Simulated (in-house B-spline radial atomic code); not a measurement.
Settings and results of a run for Au⁷⁺. Level of theory: scalar-relativistic (X2C) PBE, spin-polarised, spherical fractional occupations, Fermi nucleus of rms radius 5.4371 fm; calculated with a radial B-spline atomic code at the basis-set limit.

Command:
```bash
python run_scf.py task.json out
```
Settings (nuclear radius in fm, mass in u):
```
Z                79
configuration    [Xe] 4f14 5d4
hamiltonian      x2c
method           pbe,pbe
spin_polarised   True
nucleus          fermi
rms_radius       5.4371
atomic_mass      196.96657
speed_of_light   137.035999084
```

Output (hartree, bohr):
```
 radial grid: 66 intervals, B-splines of order 8, outer radius 18.8312 bohr

 iter        energy (Eh)    residual
    1      -18996.479295    7.21e-01
    2      -18999.838985    3.24e-01
    3      -19002.127466    5.39e-02
    4      -19002.174878    2.13e-02
    5      -19002.180852    6.94e-03
    6      -19002.181452    1.50e-03
    7      -19002.181483    2.90e-04
    8      -19002.181485    1.52e-05
    9      -19002.181485    1.41e-06
   10      -19002.181485    1.20e-08

 total energy                    -19002.18148
 kinetic                           21842.9782
 electron-nucleus                 -47601.9895
 Hartree                            7122.9681
 exchange-correlation               -366.1383

 orbital      occ     eigenvalue          <r>       <r^2>       <1/r>       r_max
 1s up      1.000     -2961.1762     0.016024 0.000362592     106.395    0.009431
 1s down    1.000     -2961.1765     0.016024 0.000362592     106.395    0.009431
 2s up      1.000      -525.7278    0.0702725  0.00591054     24.9938        0.06
 2s down    1.000      -525.7118    0.0702719  0.00591046     24.9942        0.06
 2p up      3.000      -457.1191    0.0636065  0.00496354     20.3015     0.04915
 2p down    3.000      -457.1062    0.0636056  0.00496342     20.3018     0.04915
 3s up      1.000      -127.1710     0.183302   0.0385727     8.96674      0.1698
 3s down    1.000      -127.1651     0.183298   0.0385705     8.96679      0.1698
 3p up      3.000      -107.1521     0.184233   0.0394711      7.7293      0.1687
 3p down    3.000      -107.1455     0.184228   0.0394683     7.72936      0.1687
 3d up      5.000       -84.8290     0.167621   0.0329074     7.15476      0.1375
 3d down    5.000       -84.8175     0.167622   0.0329074     7.15459      0.1375
 4s up      1.000       -30.7274     0.406987    0.187154     3.73788      0.3832
 4s down    1.000       -30.7123     0.407025    0.187174     3.73697      0.3833
 4p up      3.000       -24.1187     0.432419    0.212734     3.26389      0.4023
 4p down    3.000       -24.1046       0.4324     0.21268      3.2634      0.4024
 4d up      5.000       -15.9381       0.4583    0.242818     2.89375      0.4106
 4d down    5.000       -15.9215     0.458047     0.24245     2.89443      0.4107
 5s up      1.000        -7.8893     0.912395    0.930418     1.51887      0.8459
 5s down    1.000        -7.7781      0.90703     0.92005     1.53203      0.8418
 5p up      3.000        -6.0630      1.02683     1.18216     1.29712      0.9401
 5p down    3.000        -5.9287      1.02163     1.17177     1.30773      0.9342
 4f up      7.000        -6.9669     0.496596    0.297929     2.46751      0.3754
 4f down    7.000        -6.9428     0.494436    0.294685     2.47386      0.3753
 5d up      4.000        -3.8480       1.2644     1.80698     1.02345       1.124

 Slater integrals (Eh)
   F0(5p up,5p up)               0.874819
   F2(5p up,5p up)               0.475446
   F0(5p up,5p down)             0.877042
   F2(5p up,5p down)             0.476028
   F0(5p up,5d up)               0.777828
   F2(5p up,5d up)               0.403820
   G1(5p up,5d up)               0.494145
   G3(5p up,5d up)               0.310866
   F0(5p down,5p down)           0.879296
   F2(5p down,5p down)           0.476656
   F0(5p down,5d up)             0.779190
   F2(5p down,5d up)             0.403150
   F0(5d up,5d up)               0.711291
   F2(5d up,5d up)               0.381839
   F4(5d up,5d up)               0.258934
```


One-electron X2C: radii and densities carry no picture-change correction, so inner-shell <1/r> comes out high (for 1s by about 2 % at Z = 33, 5 % at 54, 10 % at 75, 30 % at 118) and <r> low.

A run of the calculation behind this took 0.18 s of wall time on one thread (processor not recorded).
